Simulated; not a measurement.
Cost and result for the atomization energy of C2H6ClNOSi (`C=C[Si](N)(O)Cl`) (12 atoms, 11 bonds).

Z-matrix (Å, degrees):
```
Si
C 1 1.848
O 1 1.638 2 114.5
N 1 1.704 2 108.9 3 122.1
Cl 1 2.060 2 107.3 3 -113.6
C 2 1.331 1 123.0 3 -103.3
H 2 1.088 1 118.4 3 76.1
H 3 0.959 1 115.8 2 58.0
H 4 1.008 1 118.4 2 -168.1
H 4 1.008 1 119.4 2 52.0
H 6 1.086 2 121.5 1 -0.4
H 6 1.087 2 122.2 1 179.5
```

Charge 0, multiplicity 1. The structure was optimised at the PBE0-D4/def2-TZVP level. It is one conformer, not always the lowest. Program: an electronic-structure code. All runs use 2 threads of an AMD EPYC 7R13 on a shared host and a share of an NVIDIA H100 80 GB. Times are those of one run each, without the atoms' runs, and a repeat can differ threefold. Electronic energies, without spin–orbit coupling; frozen cores. CCSD(T)/CBS adds CCSD(T) − MP2 in def2-TZVPP to the MP2 limit, and its time is that of the two runs behind it. T1 = 0.011. B3LYP takes the VWN-RPA correlation (the form of Gaussian; ORCA's B3LYP/G).

CCSD(T)/CBS is a level of theory with its own doubt, some kJ/mol a heavy atom from the limit and from the frozen cores, so smaller differences don't rank the functionals.

```json
{"level": "B3LYP-D4/def2-TZVPP (with forces)", "functions": "292", "wall time": "2.4 s", "atomization (kJ/mol)": "4733.6", "difference from CCSD(T)/CBS": "-16.1", "per bond": "-1.5"}
{"level": "PBE0-D4/def2-TZVPP", "functions": "292", "wall time": "2.6 s", "atomization (kJ/mol)": "4740.4", "difference from CCSD(T)/CBS": "-9.3", "per bond": "-0.8"}
{"level": "ωB97X-V/def2-TZVPP", "functions": "292", "wall time": "3.4 s", "atomization (kJ/mol)": "4750.6", "difference from CCSD(T)/CBS": "0.9", "per bond": "0.1"}
{"level": "r2SCAN-D4/def2-TZVPP (with forces)", "functions": "292", "wall time": "3.7 s", "atomization (kJ/mol)": "4744.6", "difference from CCSD(T)/CBS": "-5.1", "per bond": "-0.5"}
{"level": "B2PLYP/def2-TZVPP", "functions": "292", "wall time": "4.1 s", "atomization (kJ/mol)": "4685.8", "difference from CCSD(T)/CBS": "-63.9", "per bond": "-5.8"}
{"level": "MP2/def2-QZVPP", "functions": "548", "wall time": "4.1 s", "atomization (kJ/mol)": "4795.5", "difference from CCSD(T)/CBS": "45.8", "per bond": "4.2"}
{"level": "PBE-D4/def2-TZVPP (with forces)", "functions": "292", "wall time": "4.5 s", "atomization (kJ/mol)": "4831.9", "difference from CCSD(T)/CBS": "82.2", "per bond": "7.5"}
{"level": "ωB97M-V/def2-TZVPP (with forces)", "functions": "292", "wall time": "5 s", "atomization (kJ/mol)": "4763.9", "difference from CCSD(T)/CBS": "14.2", "per bond": "1.3"}
{"level": "CCSD(T)/def2-TZVPP", "functions": "292", "wall time": "5.5 s", "atomization (kJ/mol)": "4605.8", "difference from CCSD(T)/CBS": "-143.9", "per bond": "-13.1"}
{"level": "CCSD(T)/CBS(def2)", "functions": "–", "wall time": "9.6 s", "atomization (kJ/mol)": "4749.7", "difference from CCSD(T)/CBS": "0.0", "per bond": "0.0"}
```

From PBE to PBE0 (25 % exact exchange), in def2-TZVPP and without D4, the atomization energy moves by −86.9 kJ/mol: exact exchange takes away binding that semilocal exchange gives to molecules. The D4 term adds +50.4 kJ/mol with B3LYP and +26.6 kJ/mol with PBE0; it sums over pairs of atoms, weighted by their polarisabilities, and B3LYP, whose exchange is more repulsive, gets the larger term. In def2-TZVPP, CCSD(T) changes the Hartree–Fock value by +1198.5 kJ/mol (the triples alone add +77.5 kJ/mol) and MP2 changes it by +1302.6 kJ/mol; breaking electron pairs costs correlation energy, which Hartree–Fock lacks.
